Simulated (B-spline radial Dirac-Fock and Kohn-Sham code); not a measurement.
Calculated with a radial B-spline solver, using relaxed Dirac-Fock hole states (ΔSCF) with Breit and QED corrections and a finite nucleus. Correlation energy is missing from these numbers.

Q: An atom or ion in its tabulated ground configuration has these computed binding energies (the last is its least bound level). Which is it?

| level | binding energy (eV) |
| --- | --- |
| 1s | 64738.8 |
| 2p1/2 | 11782.3 |
| 3d3/2 | 3031.7 |
| 3d5/2 | 2979.1 |
| 4s | 1719.4 |
| 4p3/2 | 1541.7 |
| 4d | 1385.5 |

A: Lu³⁴⁺: Z = 71 with 37 electrons, [Kr] 4d1. The hydrogen-like estimate √(E/Ry) = 69.0 for the K level lies 2.0 below Z (screening lowers it, relativity raises it); the outermost level, at 1385.5 eV, fixes the charge.

Q: An atom or ion in its tabulated ground configuration has these computed binding energies (the last is its least bound level). Which is it?

```csv
level,binding energy (eV)
3p1/2,5022.8
3p3/2,4238.6
3d5/2,3519.7
4s,1519.2
4p1/2,1360.7
5d3/2,269.1
5d5/2,261.8
```

A: Th¹²⁺: Z = 90 with 78 electrons, [Xe] 4f14 5d10.

Q: Identify the element and charge state from the binding energies below (tabulated ground configuration; the least bound level is included).

```tsv
level	binding energy (eV)
1s	23645.5
2p3/2	3422.1
3p1/2	919.0
3p3/2	893.1
3d3/2	708.8
3d5/2	703.9
4s	414.7
```

A: Rh¹⁶⁺: Z = 45 with 29 electrons, [Ar] 3d10 4s1. The hydrogen-like estimate √(E/Ry) = 41.7 for the K level lies 3.3 below Z (screening lowers it, relativity raises it); the outermost level, at 414.7 eV, fixes the charge.

Q: Identify the element and charge state from the binding energies below (tabulated ground configuration; the least bound level is included).

| level | binding energy (eV) |
| --- | --- |
| K | 82095.0 |
| L3 | 13303.4 |
| M2 | 4528.4 |
| M3 | 4117.7 |
| N1 | 1996.3 |
| N3 | 1753.7 |
| N4,5 | 1540.2 |

A: Au³⁴⁺: Z = 79 with 45 electrons, [Kr] 4d9. The hydrogen-like estimate √(E/Ry) = 77.7 for the K level lies 1.3 below Z (screening lowers it, relativity raises it); the outermost level, at 1540.2 eV, fixes the charge.
